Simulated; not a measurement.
Br4+, configuration [Ar] 3d10 4s2 4p1. All-electron calculation, scalar-relativistic Kohn-Sham, PBEsol, spin-polarised, spherical densities, finite nucleus; open shells are filled with parallel spins first; Fermi nuclear charge, rms radius 4.1629 fm. Program: a radial shooting solver on a logarithmic mesh with Libxc functionals.

Unscreened Slater integrals over Kohn-Sham orbitals (hartree). They are taken over the spin-up orbitals. Empty in this configuration: 4d.

integral      value
F0(4p,4p)   0.53360
F2(4p,4p)   0.28528
F0(4p,4s)   0.56218
G1(4p,4s)   0.38205
F0(4p,3d)   0.68455
F2(4p,3d)   0.15764
G1(4p,3d)  0.055306
G3(4p,3d)  0.051382
F0(4p,3p)   0.68720
F2(4p,3p)   0.15135
G0(4p,3p)  0.039311
G2(4p,3p)  0.045962
F0(4p,4d)   0.45592
F2(4p,4d)   0.22651
G1(4p,4d)   0.27509
G3(4p,4d)   0.17011
F0(4s,4s)   0.59721
F0(4s,3d)   0.75432
G2(4s,3d)  0.070257
F0(4s,3p)   0.75775
G1(4s,3p)  0.056421
F0(4s,4d)   0.47180
G2(4s,4d)   0.18986
F0(3d,3d)    1.5649
F2(3d,3d)   0.74886
F4(3d,3d)   0.47100
F0(3d,3p)    1.5754
F2(3d,3p)   0.75619
G1(3d,3p)   0.91364
G3(3d,3p)   0.56667
F0(3d,4d)   0.54228
F2(3d,4d)  0.097200
F4(3d,4d)  0.042418
G0(3d,4d)  0.036889
G2(3d,4d)  0.038716
G4(3d,4d)  0.028405
F0(3p,3p)    1.6017
F2(3p,3p)   0.80305
F0(3p,4d)   0.54258
F2(3p,4d)  0.089993
G1(3p,4d)  0.028952
G3(3p,4d)  0.024594
F0(4d,4d)   0.40751
F2(4d,4d)   0.21341
F4(4d,4d)   0.14246

Derived for the open shells (J is the average intra-shell exchange parameter used in DFT+U). 4p: J = F2/5 = 0.05706 hartree.

Timing: the calculation behind this took 0.22 s (wall time) on one thread (processor not recorded).
